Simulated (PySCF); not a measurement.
## Computed spin Hamiltonian

Compound: C6H8N (doublet state).
SMILES with atom numbers: `[H]/[C:1]=[C:2]1/[CH2:3]/[C:4](=[N:5]\[H])[C@@H:6]1[CH3:7]` (hydrogens: H8 on C1; H9, H10 on C3; H11 on N5; H12 on C6; H13, H14, H15 on C7)

Geometry (GFN2-xTB, Å), atoms numbered from 1 in this order:
```xyz
15
C6H8N angstrom
C     -0.644    1.629   -1.639
C     -0.537    0.603   -0.884
C     -1.526   -0.356   -0.245
C     -0.358   -1.084    0.384
N     -0.182   -2.058    1.144
C      0.659   -0.164   -0.239
C      1.518    0.633    0.725
H     -0.062    2.365   -2.136
H     -2.210    0.110    0.466
H     -2.106   -0.949   -0.953
H     -1.028   -2.535    1.451
H      1.281   -0.657   -0.990
H      2.138    1.345    0.184
H      2.158   -0.049    1.280
H      0.896    1.177    1.432
```

Level of theory: UKS B3LYP, pcH-1 on C H N, non-relativistic, mean-field spin-orbit, GIAO (PySCF). Geometry: GFN2-xTB; no solvent, vibrations or thermal averaging. A GFN2-xTB geometry isn't a minimum of the functional, and hyperfine couplings can be far from their values at a DFT geometry. No stability test was run, so a lower SCF solution isn't excluded.

```json
{"g1, g2, g3": "2.00179, 2.00218, 2.00278", "g_iso": "2.00225", "Form of g": "rhombic: the two nearest values differ by 39 % of g3 − g1", "⟨S²⟩": "0.7593 (exact 0.7500)", "α and β electrons": "26, 25", "HOMO–LUMO gap, α and β orbitals": "5.37, 4.78 eV"}
```

Isotropic coupling and dipolar principal values T1 to T3, in MHz:

```csv
atom,isotope,a_iso,T1,T2,T3,Mulliken spin population
C1,13C,267.1,-78.8,-57.7,136.5,1.01
C2,13C,-29.0,-18.0,0.5,17.5,-0.19
C3,13C,57.7,-6.6,-6.1,12.7,0.06
C4,13C,-5.9,-1.3,0.5,0.9,0.00
N5,14N,2.8,-0.3,-0.2,0.4,0.01
C6,13C,75.8,-12.0,-11.8,23.9,0.12
C7,13C,-7.2,-0.5,-0.3,0.8,-0.01
H8,1H,22.2,-31.8,-5.8,37.6,0.00
H9,1H,-10.5,-4.3,-1.5,5.8,0.00
H10,1H,-10.5,-4.2,-1.5,5.8,0.00
H11,1H,6.5,-1.0,-0.5,1.5,0.00
H12,1H,-12.2,-6.0,-1.1,7.1,-0.01
H13,1H,0.8,-2.2,-1.3,3.5,0.00
H14,1H,8.0,-1.3,-0.7,2.0,0.00
H15,1H,2.4,-1.9,-1.0,2.9,0.00
```

The largest Mulliken spin populations are on C1 (+1.01), C2 (-0.19), C6 (+0.12) and C3 (+0.06). No atom but C1 exceeds +0.15. The positive populations add up to 1.21 and the negative ones to -0.21, together 2S = 1.

Axes: g1 points within 11° of the C1–H8 bond.

Under fast tumbling the dipolar parts average out, and these isotropic splittings remain (the largest six): 1 × 1H (H8, I = 1/2, 2 lines) with 0.79 mT, 1 × 1H (H12, I = 1/2, 2 lines) with 0.43 mT, 1 × 1H (H9, I = 1/2, 2 lines) with 0.37 mT, 1 × 1H (H10, I = 1/2, 2 lines) with 0.37 mT, 1 × 1H (H11, I = 1/2, 2 lines) with 0.23 mT and 3 × 1H (H13/H14/H15, I = 1/2, 4 lines) with 0.13 mT.

Means are taken over nuclei equivalent by connectivity, which assumes that they swap fast. The three 1H nuclei of mean +3.7 MHz run from 0.8 to 8.0 MHz in the frozen geometry.

The 13C coupling of C1 (267.1 MHz) shows only in satellite lines or after enrichment, since that isotope makes up about 1.07 % of natural carbon.

The spin density at the nucleus, in bohr⁻³, is negative for C2 (-0.0258), C7 (-0.0064) and C4 (-0.0053), for instance. A restricted open-shell determinant has no negative spin density anywhere; here it arises because α and β orbitals differ (spin polarisation).

Time and hardware: the PySCF run behind this (15 atoms in its input) took 47 s (wall time) on one thread of Arm Neoverse V2, with a peak memory of 1 GiB. The host was shared, so the time is rough.
